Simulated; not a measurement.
`N[SiH2]CS[SiH3]` and `NC[SiH2]N` differ in one atom or group.

PBE0-D4/def2-TZVP geometries, multiplicity 1. Each molecule was computed in one conformer, which needn't be the lowest.

| property | `N[SiH2]CS[SiH3]` |
| --- | --- |
| LUMO energy (B3LYP/def2-TZVPP) / eV | -0.19 |
| HOMO–LUMO gap (PBE/def2-TZVPP) / eV | 4.94 |
| HOMO energy (B3LYP/def2-TZVPP) / eV | -6.76 |
| HOMO–LUMO gap (PBE0/def2-TZVPP) / eV | 7.01 |
| size of the dipole moment (PBE/def2-TZVPP) / D | 0.93 |
| HOMO–LUMO gap (ωB97M-V/def2-TZVPP) / eV | 10.89 |

**Question.** What does the change do to each property? (An estimate is asked.)

**Answer.** The program gave:
| property | `NC[SiH2]N` | shift |
| --- | --- | --- |
| LUMO energy (B3LYP/def2-TZVPP) / eV | 0.44 | 0.63 |
| HOMO–LUMO gap (PBE/def2-TZVPP) / eV | 5.31 | 0.37 |
| HOMO energy (B3LYP/def2-TZVPP) / eV | -6.62 | 0.14 |
| HOMO–LUMO gap (PBE0/def2-TZVPP) / eV | 7.58 | 0.57 |
| size of the dipole moment (PBE/def2-TZVPP) / D | 1.10 | 0.17 |
| HOMO–LUMO gap (ωB97M-V/def2-TZVPP) / eV | 11.44 | 0.55 |

With PBE0 the HOMO rises by 0.16 eV and the LUMO rises by 0.74 eV, so the gap widens by about 0.58 eV. PBE moves the HOMO by 0.41 eV and ωB97M-V by -0.01 eV. Dipoles are sizes alone; their direction can turn.

B3LYP here is the variant with VWN-RPA as its local correlation; programs differ in this.

Positive LUMOs are unbound, so they and the gaps depend on the basis.

Wall times of runs on species here (12 to 14 atoms): PBE0-D4/def2-TZVPP single point (2 runs), 1.6 to 1.9 s each on 2 to 4 threads, plus one NVIDIA H100 GPU for one of the runs; PBE0-D4/def2-TZVP relaxation (2 runs), 22 to 23 s each on 2 to 4 threads, plus one NVIDIA H100 GPU for one of the runs. They ran on AMD EPYC 7R13 or Arm Neoverse V2. The hosts and some GPUs were shared, and the program was a development build.
